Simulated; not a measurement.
Reactions of C₁₂H₂₆ (`CCCCCCCCCCCC`).

Computed with an electronic-structure code on PBE0-D4/def2-TZVP structures; ΔE is electronic, products minus reactants. CCSD(T)/CBS is the MP2 limit (def2-TZVPP, def2-QZVPP) plus CCSD(T) − MP2 in def2-TZVPP, frozen cores. This one scheme is used for every species. DFT in def2-TZVPP. Elements past krypton have def2 core potentials. For In outer-core shells are correlated without core-valence functions, which leaves a few kJ/mol of doubt a bond. One conformer a species, not always the lowest.

```
                                                                reaction  CCSD(T)/CBS(def2) (eV)
                     `CCCCCCCCCCCC` + `OBCCl` → `COBCCl` + `CCCCCCCCCCC`                    0.61
                             `CCCCCCCCCCCC` + H₂S → `CCCCCCCS` + `CCCCC`                       ?
                           `CCCCCCCCCCCC` + H₂O → `CCCCCCCCCCO` + ethane                       ?
                               `CCCCCCCCCCCC` + H₂ → `CCCCCCC` + `CCCCC`                       ?
                               `CCCCCCCCCCCC` + H₂ → `CCCCCCCC` + `CCCC`                   -0.67
                           `CCCCCCCCCCCC` + H₂S → `CCCCCCCCCCS` + ethane                    0.07
                   `CCCCCCCCCCCC` + `CC(C)C` → `CCCCCC(C)C` + `CCCCCCCC`                   -0.04
`CCCCCCCCCCCC` + `[OH][In]([F])[F]` → `C[O][In]([F])[F]` + `CCCCCCCCCCC`                    0.62
                               `CCCCCCCCCCCC` + H₂ → `CCCCCC` + `CCCCCC`                   -0.60
                             `CCCCCCCCCCCC` + H₂ → `CCCCCCCCC` + propane                   -0.56
```

(1) Fill in the missing values. (An estimate is asked.)

Largest T1 diagnostic: 0.018, for `[OH][In]([F])[F]`.

Answers

(1) The calculation gave: `CCCCCCCCCCCC` + H₂S → `CCCCCCCS` + `CCCCC`: +0.07 eV; `CCCCCCCCCCCC` + H₂O → `CCCCCCCCCCO` + ethane: +0.49 eV; `CCCCCCCCCCCC` + H₂ → `CCCCCCC` + `CCCCC`: -0.66 eV.

Wall times of runs on species here (2 to 38 atoms): PBE0-D4/def2-TZVPP single point (22 runs), 0.05 to 22 s each on 2 to 11 threads, plus one NVIDIA H100 GPU for 11 of the runs; PBE0-D4/def2-TZVP vibrational analysis (10 runs), 0.15 s to 3.1 min each on 2 to 4 threads. They ran on various AMD EPYC, Arm Neoverse and Intel Xeon processors (where recorded). Some hosts and some GPUs were shared, so the times are rough. The program was a development build.
